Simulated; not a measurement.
Q: Neutral americium, [Rn] 5f7 7s2. Method: non-relativistic Kohn-Sham, exchange-only PBE, spin-polarised, spherical densities, point nucleus; computed with a radial shooting solver on a logarithmic mesh with Libxc functionals. Every spin shell is full or empty, so the densities are truly spherical. Functionals are evaluated on that one density, not self-consistently. Rank these orbital-free kinetic functionals by their error against the exact value of the orbitals, and give that value: Thomas-Fermi, von Weizsacker, TF + vW, TF + vW/9, TF + vW/5, LC94, APBEK, revAPBEK, Perdew 92, Thakkar, Pearson, DePristo-Kress, Ernzerhof.

A: Exact: 27694.4 hartree. From best to worst, with 100 (|E| - |E exact|)/|E exact| (equal figures are ties): LC94 +0.04, APBEK +0.06, revAPBEK +0.19, DePristo-Kress -0.19, Ernzerhof -0.45, Perdew 92 -0.63, TF + vW/9 -0.64, Pearson -0.77, Thakkar -0.81, TF + vW/5 +2.33, Thomas-Fermi -4.35, TF + vW +29.06, von Weizsacker -66.59.

Run time: the run behind this took 0.38 s on one thread (processor not recorded).
